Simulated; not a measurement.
Computed with an electronic-structure code on PBE0-D4/def2-TZVP structures; ΔE is electronic, products minus reactants. CCSD(T)/CBS adds triple-zeta CCSD(T) − MP2 to the extrapolated MP2 energy (def2 sets, frozen cores). This one scheme is used for every species. Functionals use def2-TZVPP. Elements past krypton have def2 core potentials. For In outer-core shells are correlated without core-valence functions, which leaves a few kJ/mol of doubt a bond. One conformer a species, not always the lowest.

`N=C(O)S` + `[OH][InH2]` → `N=C(O)[O][InH2]` + H₂S  (substitution at a C–S bond)

(1) Is it downhill or uphill in electronic energy at CCSD(T)/CBS, and by how much? (Best estimate.)

(2) What do these levels give: r2SCAN, BHLYP, CCSD(T)/def2-SVP, MP2/def2-TZVPP, HF/def2-QZVPP, HF/CBS(def2)? (Best estimate.)

Largest T1 diagnostic among the species: 0.017.

Results:

(1) Computed: Downhill: ΔE = -25.6 kJ/mol.

(2) The program gave: r2SCAN -24.0, BHLYP -36.0, CCSD(T)/def2-SVP -48.0, MP2/def2-TZVPP -22.2, HF/def2-QZVPP -52.1, HF/CBS(def2) -52.2 kJ/mol.

From BLYP to BHLYP (50 % exact exchange), in def2-TZVPP and without D4, ΔE moves by −21.3 kJ/mol. At CCSD(T), def2-SVP lies −22.4 kJ/mol from the extrapolated value and def2-TZVPP −4.1 kJ/mol. Leaving LDA and LC-ωPBE aside and taking each functional with its dispersion term where it has one, the values, not all of them listed here, spread over 23.5 kJ/mol, from BHLYP-D4 to revPBE-D4. LDA lies −8.7 kJ/mol from PBE without D4.

Wall-clock times of runs on species here (3 to 9 atoms): revPBE-D4/def2-TZVPP single point (4 runs), 0.15 to 3.2 s each on 2 threads; PBE0-D4/def2-TZVP vibrational analysis (4 runs), 2.9 s to 1.8 min each on 2 threads, plus one NVIDIA H100 GPU for one of the runs. They ran on AMD EPYC 7R13 or AMD EPYC 7R43 (where recorded). Some hosts and some GPUs were shared, so the times are rough. The program was a development build.
